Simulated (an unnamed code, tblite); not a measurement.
Two members of one family (Series CuX(AsH3)), computed with the unnamed code in the gas phase. The two geometries come from different levels. Binding counts from free atoms in the multiplicity of their measured ground term, without zero-point energy. Singlets are spin-restricted. Names give formal oxidation states. A dash marks a value that wasn't run or was left out as unsound. The structures are stationary points that may keep the symmetry of their start.

First: Cu(AsH3)Me (singlet, charge 0, B3LYP-D4/def2-SVP geometry).

```xyz
9

Cu    0.215   -0.215   -0.076
As   -1.416    1.390    0.468
H    -2.179    1.306    1.779
H    -2.632    1.597   -0.419
H    -1.046    2.858    0.586
C     1.556   -1.530   -0.516
H     1.947   -1.375   -1.537
H     1.145   -2.554   -0.466
H     2.410   -1.477    0.181
```

| level | HOMO (eV) | LUMO (eV) | gap (eV) | vertical IE (eV) | binding per atom (eV) |
| --- | --- | --- | --- | --- | --- |
| PBE-D4/def2-TZVP | -4.80 | -1.31 | 3.49 | 7.93 | 2.96 |
| r2SCAN-D4/def2-TZVP | -4.84 | -1.13 | 3.71 | 7.78 | 2.94 |
| PBE0-D4/def2-SVP | -5.54 | -0.33 | 5.21 | – | 2.93 |
| PBE0-D4/def2-TZVP | -5.77 | -0.51 | 5.27 | 7.77 | 2.89 |
| CAM-B3LYP-D4/def2-TZVP | -7.13 | 0.39 | 7.52 | – | 2.93 |

Metal–donor distances: 1 × As 2.35 Å, 1 × C 1.93 Å.

Second: Cu(AsH3)(vinyl) (singlet, charge 0, PBE0-D4/def2-SVP geometry).

Cartesian coordinates in Å:
```
Cu -0.217 0.009 0.287
As 0.685 0.977 2.194
H 1.864 0.335 2.890
H -0.164 1.176 3.429
H 1.251 2.379 2.140
C -0.961 -0.790 -1.274
C -0.339 -0.925 -2.456
H -1.988 -1.192 -1.250
H 0.687 -0.575 -2.631
H -0.817 -1.395 -3.330
```

Q: Estimate the same table for the second.

A: 
| level | HOMO (eV) | LUMO (eV) | gap (eV) | vertical IE (eV) | binding per atom (eV) |
| --- | --- | --- | --- | --- | --- |
| PBE-D4/def2-TZVP | -4.90 | -1.49 | 3.42 | 7.88 | 3.34 |
| r2SCAN-D4/def2-TZVP | -4.97 | -1.32 | 3.65 | 7.79 | 3.29 |
| PBE0-D4/def2-SVP | -5.71 | -0.49 | 5.23 | – | 3.30 |
| PBE0-D4/def2-TZVP | -5.95 | -0.67 | 5.28 | 7.84 | 3.25 |
| CAM-B3LYP-D4/def2-TZVP | -7.32 | 0.35 | 7.67 | – | 3.28 |

Metal–donor distances: 1 × As 2.32 Å, 1 × C 1.90 Å. The relaxed triplet lies at 2.38 eV (r2SCAN-D4/def2-TZVP) to 3.09 eV (B2PLYP/def2-TZVP) from the singlet.

Run times: 47 timed runs behind this (inputs of 9 to 10 atoms) took up to 24 s of wall time each (median 3.4 s), on 1 to 4 threads of Arm Neoverse V2 or Intel Xeon Platinum 8581C. Of these: PBE0-D4/def2-SVP single point in the unnamed code (2 runs, 9 to 10 atoms), 0.85 to 1.6 s each on 4 threads; CAM-B3LYP-D4/def2-TZVP single point in the unnamed code (3 runs, 9 to 10 atoms), 1.4 to 10 s each on 4 threads; r2SCAN-D4/def2-TZVP single point in the unnamed code (6 runs, 9 to 10 atoms), 1.6 to 14 s each on 4 threads; PBE0-D4/def2-SVP relaxation in the unnamed code (10 atoms), 9 s on 4 threads. The times give a sense of scale, and aren't a controlled comparison. The hosts were shared with other jobs. The unnamed code was a development build.
